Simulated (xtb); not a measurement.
FSn (SMILES [F][Sn+]), charge +1, singlet, at a GFN2-xTB geometry (such geometries of metal compounds can be far from the true shape). Base run: GFN2-xTB in xtb.

The xtb input:
```
$ xtb mol.xyz --gfn 2 --chrg 1 --uhf 0 --json

# file mol.xyz
2

Sn    -0.00000000    -0.00000000    -0.31245265
F      0.00000000     0.00000000     1.73584808
```

The base run was repeated with changes; each row names its change, and settings that it needs were set with it.

| change | ΔE vs base (eV) | SCF cycles |
|---|---|---|
| base | 0.00 | 57 |
| charge = 0; multiplicity = 2 | -11.76 | 13 |
| charge = 2; multiplicity = 4 | 38.12 | 36 |
| charge = 1; multiplicity = 3 | 6.50 | 20 |
| charge = 3; multiplicity = 1 | 67.95 | 31 |
| charge = 2; multiplicity = 2 | 26.99 | 28 |
| charge = 1; multiplicity = 5 | 18.15 | 25 |

All states are at the same geometry, so the differences are vertical. In GFN-xTB differences between charges lack an empirical shift and aren't ionisation energies, and spin states lack spin polarisation.
